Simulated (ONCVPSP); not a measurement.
**Plane-wave convergence, ONCV potential for neptunium (Np)**

```json
{"Element": "Np (Z = 93)", "Generator": "ONCVPSP 4.0.1", "Type": "optimised norm-conserving Vanderbilt (ONCV)", "Functional": "PBE", "Relativity": "scalar-relativistic", "Frozen core": "[Xe] 4f14 5d10", "Valence charge": "15", "Reference configuration": "5f4 6s2 6p6 6d1 7s1.75 7p0.25", "Partial waves": "6s+7s: rc 2.40 bohr, ncon 4, nbas 8, qcut 5.4 1/bohr, 3 projectors, debl 2.8 Ha; 6p+7p: rc 2.35 bohr, ncon 4, nbas 9, qcut 6.1 1/bohr, 3 projectors, debl 0.8 Ha; 6d: rc 2.55 bohr, ncon 3, nbas 7, qcut 3.3 1/bohr, 2 projectors, debl 1 Ha; 5f: rc 1.60 bohr, ncon 4, nbas 9, qcut 11.4 1/bohr, 2 projectors, debl 3.2 Ha", "Local potential": "polynomial inside 1.20 bohr (lpopt 3, dvloc0 2 Ha)", "Core correction": "Teter function fitted to the true core (icmod 2), fcfact 0.6"}
```

Problem. For each optimised wave give the share of its norm inside rc, the residual kinetic energy above qcut (Ha) and the cutoffs (Ha) for errors of 10, 1, 0.1 and 0.01 mHa per electron.

Solution.

```csv
wave,norm inside rc,residual KE,10 mHa,1 mHa,0.1 mHa,0.01 mHa
6s,0.968,1.0e-06,7.2,9.8,11.6,13.3
7s,0.090,2.1e-06,5.9,9.3,11.6,13.6
s projector 3,0.145,1.6e-04,9.7,12.7,15.4,31.7
6p,0.844,3.4e-07,8.1,11.7,14.2,16.1
7p,0.028,9.0e-08,2.6,8.4,12.3,14.9
p projector 3,0.086,1.1e-06,6.5,11.7,14.7,16.7
6d,0.376,2.7e-04,3.5,4.8,6.1,16.7
d projector 2,0.265,9.2e-04,4.3,5.4,9.7,24.2
5f,0.700,2.1e-07,38.8,46.6,52.9,57.8
f projector 2,0.108,1.2e-06,39.8,48.5,55.4,61.0
```

The occupied waves need 47 Ha and 53 Ha for 1 and 0.1 mHa. Note: no bound ghost flagged; GHOST(+) flagged for s at 32.7 eV, p at 138.4 eV.

The ONCVPSP run behind this took 9.4 s (wall time) on one thread (processor not recorded).
